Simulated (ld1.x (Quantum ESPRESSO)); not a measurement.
## PBE PAW dataset for potassium (K), scalar-relativistic all-electron reference.

ld1.x (Quantum ESPRESSO) 7.5 was run on this input:

```
&input
   title='K', zed=19., rel=1, dft='PBE', iswitch=3,
   config='[Ar] 3d-2 4s0.5 4p0.5',
   nld=3, rlderiv=2.70, eminld=-5.0, emaxld=5.0, deld=0.02
 /
 &inputp
   pseudotype=3, lpaw=.true., tm=.true., lloc=-1, rcloc=2.50,
   nlcc=.true., new_core_ps=.true.,
   which_augfun='GAUSS', rmatch_augfun=1.85,
   file_pseudopw='K.UPF', file_wfcaegen='ae.wfc', file_wfcncgen='nc.wfc', file_beta='beta', file_chi='chi', file_wfcusgen='us.wfc'
 /
5
3S  1  0   2.00   0.00  1.85  2.40  0.0
4S  2  0   0.50   0.00  1.85  2.40  0.0
3P  2  1   6.00   0.00  2.00  2.50  0.0
4P  3  1   0.50   0.00  2.00  2.50  0.0
3D  3  2  -2.00   0.35  1.75  2.15  0.0
 &test
   configts(1)='3s2 3p6 4s0.5 4p0.5'
 /
```

Command:

```bash
ld1.x < K.in > K.out
```

Output (shortened: banner, matrices, multipoles, cross overlaps and the repeated all-electron block are left out):

```
Program LD1 v.7.5

     !!!!!!!!!!!!!!!!!!! WARNING !!!!!!!!!!!!!!!!!!!!!!!
     Message from routine ld1_readin:
     US requires at least two energies per channel 3D
     !!!!!!!!!!!!!!!!!!!!!!!!!!!!!!!!!!!!!!!!!!!!!!!!!!!
     --------------------------- All-electron run ----------------------------

     K
     scalar relativistic calculation

     atomic number is 19.00
     dft =PBE   lsd =0 sic =0 latt =0  beta=0.20 tr2=1.0E-14
     Exchange-correlation= PBE
                           (   1   4   3   4   0   0   0)
     mesh =1165 r(mesh) = 100.03909 a.u. xmin = -7.00 dx = 0.01250
     1 Ry =  13.60569312 eV, c = 137.03599908

     n l     nl                  e(Ry)          e(Ha)          e(eV)
     1 0     1S 1( 2.00)      -258.9369      -129.4684     -3523.0154
     2 0     2S 1( 2.00)       -26.0309       -13.0155      -354.1691
     2 1     2P 1( 6.00)       -20.6444       -10.3222      -280.8819
     3 0     3S 1( 2.00)        -2.6532        -1.3266       -36.0990
     3 1     3P 1( 6.00)        -1.4376        -0.7188       -19.5593
     4 0     4S 1( 0.50)        -0.1964        -0.0982        -2.6726
     4 1     4P 1( 0.50)        -0.0823        -0.0412        -1.1201

     final scf error:  1.0E-15 reached in  24 iterations

     Etot =   -1204.119063 Ry,    -602.059531 Ha,  -16382.874448 eV

     Ekin =    1211.340547 Ry,     605.670273 Ha,   16481.127749 eV
     Encl =   -2864.610242 Ry,   -1432.305121 Ha,  -38975.007863 eV
     Eh   =     515.827472 Ry,     257.913736 Ha,    7018.190284 eV
     Exc  =     -66.676840 Ry,     -33.338420 Ha,    -907.184619 eV

     normalization and overlap integrals

     s(1S/1S) =  1.000000  <r> =   0.0811  <r2> =    0.0088  r(max) =   0.0533
     s(2S/2S) =  1.000000  <r> =   0.3876  <r2> =    0.1781  r(max) =   0.3184
     s(2P/2P) =  1.000000  <r> =   0.3506  <r2> =    0.1524  r(max) =   0.2640
     s(3S/3S) =  1.000000  <r> =   1.2682  <r2> =    1.8627  r(max) =   1.0839
     s(3P/3P) =  1.000000  <r> =   1.4325  <r2> =    2.4400  r(max) =   1.1538
     s(4S/4S) =  1.000000  <r> =   4.9544  <r2> =   28.4017  r(max) =   4.0778
     s(4P/4P) =  1.000000  <r> =   6.9733  <r2> =   56.3430  r(max) =   5.7867

     ------------------------ End of All-electron run ------------------------

     --------------------- Generating PAW atomic setup --------------------

      Generating local potential from pseudized AE potential:
      Matching radius rcloc =   2.5000

      Local pseudo, rcloc= 2.473 Estimated cut-off energy=     3.99 Ry

      Computing core charge for nlcc:

       r > 0.66 : true rho core
      Core charge pseudized with two Bessel functions
      Integrated core pseudo-charge :   5.67
      Wfc-us  3S rcutus= 2.412  Estimated cut-off energy=     9.54 Ry
      Wfc-us  4S rcutus= 2.412  Estimated cut-off energy=    19.75 Ry
      Wfc-us  3P rcutus= 2.473  Estimated cut-off energy=    13.78 Ry
      Wfc-us  4P rcutus= 2.473  Estimated cut-off energy=    25.96 Ry
      Wfc-us  3D rcutus= 2.129  Estimated cut-off energy=    25.38 Ry

     Required augmentation: GAUSS   radius:    1.850000
     Message from routine us2paw:
     GAUSS augmentation functions are ususally harder than BESSEL; use BESSEL instead unless you have discontinuity in local potential

     Estimated PAW energy = -112.880320 Ryd

     ------------------- End of pseudopotential generation -------------------

     Computing logarithmic derivative in   2.71646
     Computing logarithmic derivative in   2.71646
     Computing the partial wave expansion
     R is outside the sphere for l=    0 j= 0.00
     R is outside the sphere for l=    0 j= 0.00
     R is outside the sphere for l=    1 j= 0.00
     R is outside the sphere for l=    1 j= 0.00
     R is outside the sphere for l=    2 j= 0.00

     ---------------------- Testing the pseudopotential ----------------------

     K
     scalar relativistic calculation

     atomic number is 19.00   valence charge is  9.00
     dft = SLA  PW   PBX  PBC   lsd =0 sic =0 latt =0  beta=0.20 tr2=1.0E-14
     mesh =1165 r(mesh) = 100.03909 xmin = -7.00 dx = 0.01250

     n l     nl             e AE (Ry)        e PS (Ry)    De AE-PS (Ry)
     1 0     3S   1( 2.00)       -2.65323       -2.65322       -0.00001
     2 1     3P   1( 6.00)       -1.43758       -1.43758       -0.00001
     2 0     4S   1( 0.50)       -0.19643       -0.19643       -0.00000
     3 1     4P   1( 0.50)       -0.08232       -0.08232       -0.00000

     eps = 5.5E-15  iter =  5

     Etot =   -1204.119063 Ry,    -602.059531 Ha,  -16382.874448 eV
     Etotps =  -112.880318 Ry,     -56.440159 Ha,   -1535.814973 eV

     Ekin =      69.687381 Ry,      34.843690 Ha,     948.145119 eV
     Encl =    -161.007433 Ry,     -80.503716 Ha,   -2190.617719 eV
     Ehrt =      45.116586 Ry,      22.558293 Ha,     613.842431 eV
     Ecxc =     -66.676853 Ry,     -33.338427 Ha,    -907.184804 eV
     (Ecc =     -17.151417 Ry,      -8.575709 Ha,    -233.356922 eV)

     ---------------------- End of pseudopotential test ----------------------
```

The ghost test of this file was not conclusive. Its overlap operator is not positive definite in a basis up to 400 Ry (lowest eigenvalue s -0.10), so the file is unfit for use: the generalised eigenproblem breaks down once the basis is large enough, and its test numbers describe a broken file.

Generation and configuration tests took about 2.2 s on one core of a shared server CPU.

Transferability test of the new file with ld1.x, input:

```
&input
   title='K', zed=19., rel=1, dft='PBE', iswitch=2,
   config='[Ar] 3d-2 4s0.5 4p0.5'
 /
 &test
   file_pseudo='K.UPF', nconf=7,
   configts(1)='3s2 3p6 4s0.5 4p0.5',
   configts(2)='3s2 3p6 4s1 4p0',
   configts(3)='3s2 3p6 4s0 4p0',
   configts(4)='3s2 3p6 4s0.5 4p0',
   configts(5)='3s2 3p6 4s0 4p1',
   configts(6)='3s1 3p6 4s1 4p0',
   configts(7)='3s2 3p5 4s1 4p0'
 /
```

```bash
ld1.x < K.test.in > K.test.out
```

Pseudopotential blocks of its output, shortened (energy terms left out):

```
     ---------------------- Testing the pseudopotential ----------------------

     n l     nl             e AE (Ry)        e PS (Ry)    De AE-PS (Ry)
     1 0     3S   1( 2.00)       -2.65323       -2.65322       -0.00001
     2 1     3P   1( 6.00)       -1.43758       -1.43758       -0.00001
     2 0     4S   1( 0.50)       -0.19643       -0.19643       -0.00000
     3 1     4P   1( 0.50)       -0.08232       -0.08232       -0.00000

     eps = 5.5E-15  iter =  5

     Etot =   -1204.119063 Ry,    -602.059531 Ha,  -16382.874449 eV
     Etotps =  -112.880318 Ry,     -56.440159 Ha,   -1535.814973 eV

     ---------------------- End of pseudopotential test ----------------------

          ---------------------- Testing the pseudopotential ----------------------

     n l     nl             e AE (Ry)        e PS (Ry)    De AE-PS (Ry)
     1 0     3S   1( 2.00)       -2.59765       -2.59919        0.00154
     2 1     3P   1( 6.00)       -1.38276       -1.38395        0.00120
     2 0     4S   1( 1.00)       -0.17044       -0.17061        0.00017
     3 1     4P   1( 0.00)       -0.05913       -0.05905       -0.00008

     eps = 9.4E-16  iter = 15

     Etot =   -1204.175386 Ry,    -602.087693 Ha,  -16383.640768 eV
     Etotps =  -112.936702 Ry,     -56.468351 Ha,   -1536.582111 eV
     dEtot_ae =      -0.056323 Ry
     dEtot_ps =      -0.056384 Ry,   Delta E=       0.000060 Ry

     ---------------------- End of pseudopotential test ----------------------

          ---------------------- Testing the pseudopotential ----------------------

     n l     nl             e AE (Ry)        e PS (Ry)    De AE-PS (Ry)
     1 0     3S   1( 2.00)       -3.04669       -3.04616       -0.00052
     2 1     3P   1( 6.00)       -1.82895       -1.82855       -0.00040
     2 0     4S   1( 0.00)       -0.45678       -0.45703        0.00025
     3 1     4P   1( 0.00)       -0.27572       -0.27581        0.00009

     eps = 9.4E-15  iter =  8

     Etot =   -1203.858303 Ry,    -601.929152 Ha,  -16379.326636 eV
     Etotps =  -112.619572 Ry,     -56.309786 Ha,   -1532.267331 eV
     dEtot_ae =       0.260759 Ry
     dEtot_ps =       0.260747 Ry,   Delta E=       0.000013 Ry

     ---------------------- End of pseudopotential test ----------------------

          ---------------------- Testing the pseudopotential ----------------------

     n l     nl             e AE (Ry)        e PS (Ry)    De AE-PS (Ry)
     1 0     3S   1( 2.00)       -2.80496       -2.80507        0.00011
     2 1     3P   1( 6.00)       -1.58916       -1.58922        0.00005
     2 0     4S   1( 0.50)       -0.31483       -0.31484        0.00001
     3 1     4P   1( 0.00)       -0.17550       -0.17546       -0.00004

     eps = 4.6E-15  iter = 12

     Etot =   -1204.054743 Ry,    -602.027371 Ha,  -16381.999332 eV
     Etotps =  -112.816003 Ry,     -56.408001 Ha,   -1534.939911 eV
     dEtot_ae =       0.064320 Ry
     dEtot_ps =       0.064316 Ry,   Delta E=       0.000004 Ry

     ---------------------- End of pseudopotential test ----------------------

          ---------------------- Testing the pseudopotential ----------------------

     n l     nl             e AE (Ry)        e PS (Ry)    De AE-PS (Ry)
     1 0     3S   1( 2.00)       -2.70644       -2.70548       -0.00096
     2 1     3P   1( 6.00)       -1.48995       -1.48919       -0.00076
     2 0     4S   1( 0.00)       -0.21941       -0.21929       -0.00012
     3 1     4P   1( 1.00)       -0.10196       -0.10197        0.00000

     eps = 4.6E-15  iter = 12

     Etot =   -1204.061261 Ry,    -602.030630 Ha,  -16382.088016 eV
     Etotps =  -112.822555 Ry,     -56.411277 Ha,   -1535.029060 eV
     dEtot_ae =       0.057802 Ry
     dEtot_ps =       0.057764 Ry,   Delta E=       0.000038 Ry

     ---------------------- End of pseudopotential test ----------------------
```

The test run then stopped with an error in new_paw_hamiltonian: “negative rho”.
